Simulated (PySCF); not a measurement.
**How methods differ on the ionisation energy of Bh¹⁰²⁺**

Bh¹⁰²⁺ [He] 2s2 2p1 [2p1/2^1, M_J = 1/2] → Bh¹⁰³⁺ [He] 2s2, as a difference of total energies. All numbers are calculated (PySCF 2.14, the two-component X2C-1e Hamiltonian, in an uncontracted even-tempered set (15 s from 120 bohr⁻², ratio 2.4; 14 p from 160 bohr⁻², ratio 2.4; 5 d from 490 bohr⁻², ratio 2.6; 4 f from 740 bohr⁻², ratio 2.6)). Correlated levels: nothing frozen; the 24 highest virtual spinors dropped. "Screened" scales the spin-orbit matrix elements by Boettger's factors to mimic the two-electron term; Breit and QED terms are absent.

| method | ionisation energy (eV) |
| --- | --- |
| GHF (spin-free) | 40078.7 |
| GMP2 (spin-free) | 40079.3 |
| GHF (screened spin-orbit) | 46941.3 |
| GMP2 (screened spin-orbit) | 46937.7 |

How much does correlation contribute at GMP2 (screened spin-orbit)?

46937.7 − (46941.3) = -3.6 eV, measured against GHF (screened spin-orbit).

For this ion Breit and QED terms and the two-electron picture change, all absent here, outweigh the correlation shift from GHF to GMP2.

The spin-free rows lack the spin-orbit shift.

For comparison: 46900 ± 500 eV (theoretical estimate listed by NIST; NIST Atomic Spectra Database, ionization energies).
